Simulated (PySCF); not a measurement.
K (SMILES [K]), doublet.

Here is a job for PySCF.
```python
from pyscf import gto, scf, dft

mol = gto.Mole()
mol.atom = '''
    K     0.000000    0.000000    0.000000
'''
mol.basis = 'pcseg-1'
mol.charge = 0
mol.spin = 1
mol.verbose = 4
mol.build()

mf = dft.UKS(mol)
mf.xc = 'pbe'
mf.kernel()
```

Task: What HOMO energy does PBE/pcseg-1 (PySCF) give?

Result: -2.51 eV

Task: Estimate the total energy that PBE/pcseg-1 returns for this input.

Result: -599.6283 Eh

Task: Estimate the number of basis functions that PBE/pcseg-1 returns for this input.

Result: 24

Task: What <S^2> does PBE/pcseg-1 give?

Result: 0.750

These values belong to the state on which the SCF converged, which isn't shown to be the lowest.
